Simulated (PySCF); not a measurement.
**Frontier orbitals and the lowest excitations**

Species: Ti(NHMe)4, C4H16N4Ti (singlet state).
Structure used (PBE0-D3(BJ)/def2-SVP), in Å, numbered top down from 1:
```xyz
25
C4H16N4Ti angstrom
Ti    -0.362   -0.004   -0.232
N     -0.325   -0.325    1.631
C      0.465    0.430    2.569
H     -0.839   -1.085    2.069
H      1.183   -0.196    3.134
H      1.062    1.186    2.031
H     -0.146    0.976    3.315
N      1.430    0.205   -0.796
C      2.544   -0.601   -0.371
H      1.707    0.967   -1.410
H      3.330   -0.016    0.147
H      2.200   -1.371    0.338
H      3.038   -1.133   -1.208
N     -1.325    1.568   -0.633
C     -1.688    2.702    0.173
H     -1.713    1.623   -1.575
H     -2.782    2.803    0.315
H     -1.248    2.605    1.179
H     -1.325    3.661   -0.245
N     -1.162   -1.460   -1.122
C     -0.619   -2.545   -1.894
H     -2.182   -1.471   -1.105
H     -0.952   -2.534   -2.950
H      0.480   -2.480   -1.908
H     -0.881   -3.540   -1.484
```

Computed with PySCF, TDDFT wB97X-D/def2-SVPD, vertical, gas phase, core orbitals frozen in the response.

Kohn–Sham orbitals with the atoms that hold most of them (Löwdin shares over 4%, at most four atoms; ? is withheld):

```
orbital  ε (eV)                              atoms
 HOMO-3   -8.84  N14 16%, Ti1 15%, N20 14%, N2 12%
 HOMO-2   -8.36   N20 18%, N2 16%, N8 15%, Ti1 14%
 HOMO-1   -8.09                                  ?
   HOMO   -7.98      N2 30%, N8 28%, Ti1 6%, C3 6%
   LUMO    1.26                                  ?
 LUMO+1    1.53      Ti1 70%, N2 5%, N8 5%, N14 4%
 LUMO+2    1.70                            Ti1 66%
```

**Question.** Which atoms hold the LUMO, and with what shares?

**Answer.** Ti1 (bonded to 4 N) 66%.

**Question.** Give the leading atoms of the HOMO-1.

**Answer.** N14 (bonded to C, Ti and H) 31%; N20 (bonded to C, Ti and H) 24%; C15 (bonded to N and 3 H) 7%; Ti1 (bonded to 4 N) 7%. By element: nitrogen 56% or more, carbon 7% or more, titanium 7%.

**Question.** The HOMO–LUMO gap is 9.24 eV. Where does the response calculation put the lowest singlet, and from which orbitals?

**Answer.** S1 is at 4.22 eV (f = 0.0021), 5.01 eV below the gap, made of HOMO→LUMO (74%), HOMO→LUMO+2 (10%), HOMO→LUMO+1 (8%). 

**Question.** Give energy, strength and leading configuration of S1, S2, S3 and S4, and follow the Löwdin shares of the leading atoms from the occupied to the empty orbital.

**Answer.** 
- S1 (4.22 eV, f 0.0021), HOMO→LUMO (74%): N2 30% → at most 4%, N8 28% → at most 4%, Ti1 6% → 66%; the Löwdin share of titanium is 6% in HOMO and 66% in LUMO (ligand-to-metal charge transfer by this measure)
- S2 (4.30 eV, f 0.0012), HOMO-1→LUMO (71%): N14 31% → at most 4%, N20 24% → at most 4%, Ti1 7% → 66%; the Löwdin share of titanium is 7% in HOMO-1 and 66% in LUMO (ligand-to-metal charge transfer by this measure)
- S3 (4.52 eV, f 0.016), HOMO-2→LUMO (76%): N20 18% → at most 4%, N2 16% → at most 4%, Ti1 14% → 66%; the Löwdin share of titanium is 14% in HOMO-2 and 66% in LUMO (ligand-to-metal charge transfer by this measure)
- S4 (4.68 eV, f 0.046), HOMO→LUMO+1 (74%): N2 30% → 5%, N8 28% → 5%, Ti1 6% → 70%; the Löwdin share of titanium is 6% in HOMO and 70% in LUMO+1 (ligand-to-metal charge transfer by this measure)

Löwdin shares depend on the basis, the more so with diffuse functions.

Cost: the TDDFT wB97X-D/def2-SVPD run behind this (25 atoms in its input) took 5 min of wall time on one thread of Arm Neoverse V1, with a peak memory of 1.7 GiB. The host was shared with other jobs.
